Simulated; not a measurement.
The input:
Input:
```yaml
crystal:
  periodic: [false, false, false]
  atoms:
    - {symbol: N, position_ang: [0.02634660, -0.00099173, 0.29394606]}
    - {symbol: O, position_ang: [0.01046225, 1.10203615, -0.12685565]}
    - {symbol: O, position_ang: [-0.03351552, -1.10116839, -0.13034716]}
basis:
  gaussian:
    orbitals: cc-pVDZ
hamiltonian:
  xc: r2scan
magnetization: {spin_polarized: true, initial_magnetization: 1}
```

**Question.** Predict the total energy from R2SCAN/cc-pVDZ run with an electronic-structure code.

**Answer.** -205.0054 Eh

**Question.** What <S^2> does R2SCAN/cc-pVDZ give?

**Answer.** 0.753
